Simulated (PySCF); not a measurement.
TDDFT excited states: [C7H13O]+

C7H13O (charge +1).
SMILES: `C([C+](C)C(=C)OC)C`

Level of theory: TDDFT CAM-B3LYP/def2-SVPD, vertical, gas phase, core orbitals frozen in the response in PySCF 2.14.0, density-fitted response routines. Isolated species at its PBE0-D3(BJ)/def2-SVP geometry (one conformer only). Torsions of this conformer, `[CH2:1]=[C:2]([O:3][CH3:4])[C+:5]([CH3:6])[CH2:7][CH3:8]`: C1–C2–O3–C4 0°, C1–C2–C5–C6 -3°, C2–C5–C7–C8 180°.

```csv
state,λ (nm),E (eV),f,"main configurations (H = HOMO, L = LUMO)"
S1,349.2,3.55,0.127,H→L (98%)
S2,257.5,4.82,0.0006,H-1→L (88%)
S3,227.5,5.45,0.197,H-2→L (96%)
S4,220.7,5.62,0.0000,"H-5→L (75%), H-3→L (17%)"
S5,216.9,5.72,0.0005,"H-3→L (67%), H-5→L (15%)"
S6,194.5,6.37,0.0029,H-6→L (81%)
S7,194.1,6.39,0.088,H-4→L (93%)
S8,173.2,7.16,0.0006,"H-8→L (68%), H-10→L (16%), H-3→L (10%)"
S9,172.6,7.18,0.0009,H-9→L (87%)
S10,167.0,7.42,0.067,H-7→L (95%)
```

Triplets (Tamm–Dancoff): T1 1.75 eV, H→L (94%); T2 4.54 eV, H-1→L (77%); T3 4.82 eV, H-2→L (93%); T4 5.26 eV, H-5→L (58%), H-3→L (26%).

The lowest singlet lies at 3.55 eV (349 nm, ultraviolet) and is of moderate strength; its leading configuration is HOMO→LUMO (98%). The strongest level in the table is S3 at 5.45 eV (228 nm, f = 0.197). Löwdin shares by element: HOMO carbon 46% or more, oxygen 34% (atoms not listed hold the other 20%); LUMO carbon 76% or more (atoms not listed hold the other 24%). The listed states span 3.87 eV, and the widest gap between neighbours is 1.26 eV (S1 to S2). Of the 10 states listed, 4 reach f = 0.01 and 1 stays under 0.0005. Orbital energies (eV): HOMO-3 -16.08, HOMO-2 -15.51, HOMO-1 -15.40, HOMO -13.37, LUMO -7.15, LUMO+1 -2.71, LUMO+2 -2.27. No computed singlet lies in the visible range (380 to 750 nm); the lowest, at 349 nm, stands 0.29 eV above its violet end (3.26 eV); a Tamm–Dancoff triplet lies at 707 nm, without intensity as long as spin–orbit coupling is left out. The vertical ionisation energy (ΔSCF) is 14.03 eV, 6.61 eV above S10. Singlets were solved by full linear response, triplets in the Tamm–Dancoff approximation.

The run took 3.6 min on one thread, Arm Neoverse V2 (shared host).
